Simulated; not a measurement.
```yaml
crystal:
  periodic: [false, false, false]
  atoms:
    - {symbol: Br, position_ang: [0.355453, -0.003540, 3.164754]}
    - {symbol: Br, position_ang: [3.100867, 0.003538, -0.728441]}
    - {symbol: C, position_ang: [0.403143, 1.546073, 0.287265]}
    - {symbol: C, position_ang: [-0.231213, 3.309875, -0.998213]}
    - {symbol: C, position_ang: [-1.022931, 3.308595, 0.127752]}
    - {symbol: C, position_ang: [0.406122, -1.546082, 0.283216]}
    - {symbol: C, position_ang: [-1.018370, -3.309442, 0.117400]}
    - {symbol: C, position_ang: [-0.222677, -3.309140, -1.005762]}
    - {symbol: N, position_ang: [0.621115, 2.227166, -0.867438]}
    - {symbol: N, position_ang: [-0.611983, 2.223984, 0.882956]}
    - {symbol: N, position_ang: [-0.607660, -2.227590, 0.876940]}
    - {symbol: N, position_ang: [0.625445, -2.223487, -0.873469]}
    - {symbol: Ni, position_ang: [1.333651, 0.000030, 0.939969]}
    - {symbol: H, position_ang: [1.391205, 1.931635, -1.483295]}
    - {symbol: H, position_ang: [-0.212123, 3.989720, -1.855167]}
    - {symbol: H, position_ang: [-1.823806, 3.986990, 0.436461]}
    - {symbol: H, position_ang: [-0.932354, 1.925435, 1.814573]}
    - {symbol: H, position_ang: [-0.928649, -1.932233, 1.809361]}
    - {symbol: H, position_ang: [-1.819478, -3.988949, 0.423099]}
    - {symbol: H, position_ang: [-0.200656, -3.987930, -1.863462]}
    - {symbol: H, position_ang: [1.394912, -1.924657, -1.488517]}
basis:
  gaussian: {orbitals: def2-SVP}
magnetization: {spin_polarized: true, initial_magnetization: 2}
hamiltonian: {xc: {name: PBEsol}, dispersion: d4}
accuracy: high
output: {forces: true}
```

```sh
$ dft run in.yaml --threads 2 --pin off --events-out ev --progress --plain --max-ram 22528MiB --backend cuda --devices 0, --max-vram 18GiB
```

Shortened log:

```
Functional definition: PBEsol
6418 factors; integrals over basis functions are off by at most 1.6e-7 eV
mean field evaluation 1: about -193188.3190 eV, gradient 6.1e1 eV
mean field evaluation 2: about -192442.0826 eV, gradient 2.7e2 eV
mean field evaluation 4: about -193173.0708 eV, gradient 9.2e1 eV
mean field evaluation 8: about -193205.2394 eV, gradient 4.9e-1 eV
mean field evaluation 16: about -193205.2421 eV, gradient 2.6e-8 eV
mean field evaluation 32: about -193205.1756 eV, gradient 3.7e0 eV
mean field -193205.24208022 eV, -7100.1616872313 hartree, gradient 2.6e-8 eV, S^2 2.005147; 4 other end points of the search recorded, 0 dependent functions left out
reference -193205.24208579 eV, -7100.1616874361 hartree; 86, 84 occupied and 189, 191 virtual orbitals, 6418 factors
Total energy: -193205.56740400 eV, -7100.1736426596 hartree
Atom 0 at     0.355453    -0.003540     3.164754 Å, force     0.053959    -0.000093    -0.288262 eV/Å
Atom 1 at     3.100867     0.003538    -0.728441 Å, force    -0.255194     0.000237     0.147927 eV/Å
Atom 2 at     0.403143     1.546073     0.287265 Å, force     0.040701    -0.052433     0.029994 eV/Å
Atom 3 at    -0.231213     3.309875    -0.998213 Å, force     0.077055    -0.240026     0.206458 eV/Å
Atom 4 at    -1.022931     3.308595     0.127752 Å, force     0.206848    -0.248210    -0.007862 eV/Å
Atom 5 at     0.406122    -1.546082     0.283216 Å, force     0.040985     0.053579     0.027918 eV/Å
Atom 6 at    -1.018370    -3.309442     0.117400 Å, force     0.234170     0.232110     0.012611 eV/Å
Atom 7 at    -0.222677    -3.309140    -1.005762 Å, force     0.048020     0.256624     0.187171 eV/Å
Atom 8 at     0.621115     2.227166    -0.867438 Å, force    -0.273881     0.109469     0.227230 eV/Å
Atom 9 at    -0.611983     2.223984     0.882956 Å, force     0.130613     0.114960    -0.329849 eV/Å
Atom 10 at    -0.607660    -2.227590     0.876940 Å, force     0.114135    -0.104245    -0.340266 eV/Å
Atom 11 at     0.625445    -2.223487    -0.873469 Å, force    -0.258007    -0.121665     0.240443 eV/Å
Atom 12 at     1.333651     0.000030     0.939969 Å, force    -0.233751    -0.000024    -0.164748 eV/Å
Atom 13 at     1.391205     1.931635    -1.483295 Å, force     0.120266    -0.076060    -0.064218 eV/Å
Atom 14 at    -0.212123     3.989720    -1.855167 Å, force     0.004609     0.058482    -0.074413 eV/Å
Atom 15 at    -1.823806     3.986990     0.436461 Å, force    -0.070253     0.057081     0.028496 eV/Å
Atom 16 at    -0.932354     1.925435     1.814573 Å, force    -0.017856    -0.075805     0.135992 eV/Å
Atom 17 at    -0.928649    -1.932233     1.809361 Å, force    -0.021091     0.077362     0.134184 eV/Å
Atom 18 at    -1.819478    -3.988949     0.423099 Å, force    -0.066606    -0.059364     0.030124 eV/Å
Atom 19 at    -0.200656    -3.987930    -1.863462 Å, force     0.001980    -0.056201    -0.077326 eV/Å
Atom 20 at     1.394912    -1.924657    -1.488517 Å, force     0.123298     0.074224    -0.061603 eV/Å
Dipole moment:    -1.254862     0.000031    -0.884583 e Å
```

Hardware: 2 threads of AMD EPYC 7R13 on a shared host and a share (18 GiB) of an NVIDIA H100 80GB HBM3. Wall time 15 s, peak host memory 1.7 GiB.
